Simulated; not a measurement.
Reaction (ligand exchange at a B–S bond): `BSBC` + `[OH][AlH][CH2]S` → `B[O][AlH][CH2]S` + `CBS`

Program: an electronic-structure code. Geometries: PBE0-D4/def2-TZVP. ΔE: electronic, gas phase. CBS: MP2 limit from def2 TZ/QZ plus the TZ coupled-cluster correction, frozen cores. Functionals use def2-TZVPP. Each species was taken in one conformer, which may not be the lowest.

| level | ΔE (kcal/mol) | difference from CCSD(T)/CBS |
| --- | --- | --- |
| PBE-D4 | -15.3 | 0.5 |
| r2SCAN-D4 | -16.4 | -0.6 |
| B2PLYP | -17.4 | -1.6 |
| PBE | -15.4 | 0.4 |
| r2SCAN | -16.3 | -0.5 |
| PBE0 | -15.7 | 0.1 |
| HF/def2-TZVPP | -20.3 | -4.5 |
| CCSD(T)/def2-TZVPP | -16.5 | -0.7 |
| SCS-MP2/def2-QZVPP | -16.4 | -0.6 |
| HF/CBS(def2) | -20.5 | -4.7 |
| CCSD(T)/CBS | -15.8 | 0 |

Largest T1 diagnostic among the species: 0.013.

In def2-TZVPP, CCSD(T) changes the Hartree–Fock value by +3.8 kcal/mol (the triples alone add +0.7 kcal/mol) and MP2 changes it by +4.8 kcal/mol.

CCSD(T)/CBS has its own doubt, a few kJ/mol and more with outer-core shells, so smaller differences from it don't rank the levels.

Wall times of runs on species here (8 to 11 atoms): PBE-D4/def2-TZVPP single point (4 runs), 1.5 to 3.4 s each on 2 to 4 threads; PBE0-D4/def2-TZVP vibrational analysis (3 runs), 62 s to 2.5 min each on 2 threads. They ran on various Arm Neoverse and Intel Xeon processors (where recorded). Some hosts were shared, and the program was a development build.
